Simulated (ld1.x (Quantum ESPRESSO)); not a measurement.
# Varying the ultrasoft potential for At

Base potential:

ld1.x (Quantum ESPRESSO) 7.5 input, shortened:

```
&input
   title='At', zed=85., rel=1, dft='PW91', iswitch=3,
   config='[Xe] 4f14 5d10 6s1.75 6p5.25'
 /
 &inputp
   pseudotype=3, tm=.true., lloc=-1, rcloc=1.65,
   nlcc=.true., rcore=1.40,
   which_augfun='PSQ', rmatch_augfun_nc=.true.
 /
6
6S  1  0   1.75   0.00  1.30  1.70  0.0
6S  1  0   0.00   0.15  1.30  1.70  0.0
6P  2  1   5.25   0.00  2.05  2.25  0.0
6P  2  1   0.00   3.90  2.05  2.25  0.0
5D  3  2  10.00   0.00  1.60  2.05  0.0
5D  3  2   0.00   1.80  1.60  2.05  0.0
 &test
   configts(1)='5d10 6s1.75 6p5.25'
 /
```

All-electron outer shells of the reference configuration (PW91, scalar-relativistic, ld1.x):

```tsv
shell	level (eV)	outermost node (bohr)	outermost maximum (bohr)
5s	-187.04	0.43	0.74
5p	-117.30	0.46	0.81
5d	-40.05	0.49	0.97
6s	-19.69	0.93	1.70
6p	-6.88	1.07	2.16
```

Cutoffs, loose and tight: the cutoffs (Ry, on a coarse ladder) from which the occupation-weighted sum of valence levels, in a spherical-Bessel basis at the reference potential, stays within 10 and 1 mRy of its value at 400 Ry. They do not see the model core or the augmentation charge, which bear on the density cutoff. Test errors are all-electron minus pseudo excitation energies from the reference, over the configurations 5d10 6s2 6p5; 5d10 6s2 6p4; 5d10 6s2 6p3; 5d9 6s2 6p6; 5d10 6s2 6p1; 5d10 6s2 6p5.3; 5d10 6s2 6p2. A dash means not determined; rows that change the core or the reference have their own tests.

A true bound ghost makes a file unfit for plane-wave use even where its test errors are small: the radial tests pick states by their node count and pass the ghost by.

| change | outcome | cutoff, loose | cutoff, tight | bound ghosts | largest test error (meV) |
| --- | --- | --- | --- | --- | --- |
| base | generated | 35 Ry | 55 Ry | s | -64 |
| local potential all-electron potential smoothed inside 1.80 bohr (lloc = -1) | generated | 35 Ry | 55 Ry | s | -65 |
| reference 5d10 6s2 6p4 | generated | 35 Ry | 55 Ry | s | -84 |
| waves 6s (bound): rcut 1.30, rcutus 2.10 bohr; 6s channel at 0.15 Ry: rcut 1.30, rcutus 2.10 bohr | generated | 35 Ry | 50 Ry | s | -64 |
| waves 5d (bound): rcut 1.54, rcutus 1.64 bohr; 5d channel at 1.8 Ry: rcut 1.54, rcutus 1.64 bohr | generated | 55 Ry | 100 Ry | s | -214 |

(1) What comes out with this change to the base: waves 6p (bound): rcut 2.05, rcutus 3.00 bohr; 6p channel at 3.9 Ry: rcut 2.05, rcutus 3.00 bohr?

(2) What comes out with this change to the base: local potential all-electron potential smoothed inside 2.44 bohr (lloc = -1)?

Answers

(1) outcome: generated; cutoff, loose: 35 Ry; cutoff, tight: 55 Ry; bound ghosts: s; largest test error (meV): -248.

(2) outcome: generated; cutoff, loose: 30 Ry; cutoff, tight: 55 Ry; bound ghosts: s; largest test error (meV): -98.

Timing: 7 timed runs behind this took 2.4 to 3.7 s of wall time each (median 2.5 s), on one thread (processor not recorded).
